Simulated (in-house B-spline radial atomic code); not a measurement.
Successive ionisation energies of oganesson; each step leads to the configuration of the next row (after the last: [Kr] 4d10 4f14 5s2 5p1/2(2) 5p3/2(1)). Dirac energy differences include first-order Breit, QED and recoil terms. NIST's values go from ground level to ground level; the uncertainty of those that are theory runs from under 0.1 % in few-electron ions to several per cent in heavy many-electron ones. Computed with a B-spline radial code for spherical atoms: Dirac-Hartree-Fock, jj configuration that fills j = l - 1/2 first, finite nuclei.

For ions that NIST doesn't list, the configuration is carried over from the isoelectronic series.

A number in brackets counts the electrons of a j subshell.

```json
{"ion": "Og35+", "configuration": "[Xe] 4f14 5d10 5f5/2(3) 6s2", "ionisation energy (eV)": "1105.9", "highest orbital": "6s1/2", "largest mean radius (bohr)": "0.69672"}
{"ion": "Og36+", "configuration": "[Xe] 4f14 5d10 5f5/2(2) 6s2", "ionisation energy (eV)": "?", "highest orbital": "?", "largest mean radius (bohr)": "?"}
{"ion": "Og37+", "configuration": "[Xe] 4f14 5d10 5f5/2(1) 6s2", "ionisation energy (eV)": "1151.6", "highest orbital": "6s1/2", "largest mean radius (bohr)": "0.68667"}
{"ion": "Og38+", "configuration": "[Xe] 4f14 5d10 5f5/2(1) 6s1", "ionisation energy (eV)": "1186.3", "highest orbital": "6s1/2", "largest mean radius (bohr)": "0.68283"}
{"ion": "Og39+", "configuration": "[Xe] 4f14 5d10 5f5/2(1)", "ionisation energy (eV)": "1267.5", "highest orbital": "5f5/2", "largest mean radius (bohr)": "0.51081"}
{"ion": "Og40+", "configuration": "[Xe] 4f14 5d10", "ionisation energy (eV)": "1544.4", "highest orbital": "5d5/2", "largest mean radius (bohr)": "0.49577"}
{"ion": "Og41+", "configuration": "[Xe] 4f14 5d3/2(4) 5d5/2(5)", "ionisation energy (eV)": "1590.1", "highest orbital": "5d5/2", "largest mean radius (bohr)": "0.49281"}
{"ion": "Og42+", "configuration": "[Xe] 4f14 5d3/2(4) 5d5/2(4)", "ionisation energy (eV)": "1636.3", "highest orbital": "5d5/2", "largest mean radius (bohr)": "0.49019"}
{"ion": "Og43+", "configuration": "[Xe] 4f14 5d3/2(4) 5d5/2(3)", "ionisation energy (eV)": "1682.8", "highest orbital": "5d5/2", "largest mean radius (bohr)": "0.48761"}
{"ion": "Og44+", "configuration": "[Xe] 4f14 5d3/2(4) 5d5/2(2)", "ionisation energy (eV)": "1729.7", "highest orbital": "5d5/2", "largest mean radius (bohr)": "0.48507"}
{"ion": "Og45+", "configuration": "[Xe] 4f14 5d3/2(4) 5d5/2(1)", "ionisation energy (eV)": "1776.9", "highest orbital": "5d5/2", "largest mean radius (bohr)": "0.48256"}
{"ion": "Og46+", "configuration": "[Xe] 4f14 5d3/2(4)", "ionisation energy (eV)": "1882.5", "highest orbital": "5d3/2", "largest mean radius (bohr)": "0.46408"}
{"ion": "Og47+", "configuration": "[Xe] 4f14 5d3/2(3)", "ionisation energy (eV)": "1931.7", "highest orbital": "5d3/2", "largest mean radius (bohr)": "0.46143"}
{"ion": "Og48+", "configuration": "[Xe] 4f14 5d3/2(2)", "ionisation energy (eV)": "?", "highest orbital": "?", "largest mean radius (bohr)": "?"}
{"ion": "Og49+", "configuration": "[Xe] 4f14 5d3/2(1)", "ionisation energy (eV)": "?", "highest orbital": "?", "largest mean radius (bohr)": "?"}
{"ion": "Og50+", "configuration": "[Xe] 4f14", "ionisation energy (eV)": "2270.5", "highest orbital": "5p3/2", "largest mean radius (bohr)": "0.4507"}
{"ion": "Og51+", "configuration": "[Kr] 4d10 4f14 5s2 5p1/2(2) 5p3/2(3)", "ionisation energy (eV)": "2321.6", "highest orbital": "5p3/2", "largest mean radius (bohr)": "0.44861"}
{"ion": "Og52+", "configuration": "[Kr] 4d10 4f14 5s2 5p1/2(2) 5p3/2(2)", "ionisation energy (eV)": "2372.9", "highest orbital": "5p3/2", "largest mean radius (bohr)": "0.4468"}
```

Task: Fill in the row of Og36+.

Result: ionisation energy (eV): 1148.7; highest orbital: 6s1/2; largest mean radius (bohr): 0.69164.

Task: Fill in the row of Og48+.

Result: ionisation energy (eV): 1981.3; highest orbital: 5d3/2; largest mean radius (bohr): 0.45911.

Task: Fill in the row of Og49+.

Result: ionisation energy (eV): 2031.3; highest orbital: 5d3/2; largest mean radius (bohr): 0.45682.

Run times: 19 timed runs behind this took 0.68 to 2.2 s of wall time each (median 1.1 s), on one thread (processor not recorded).
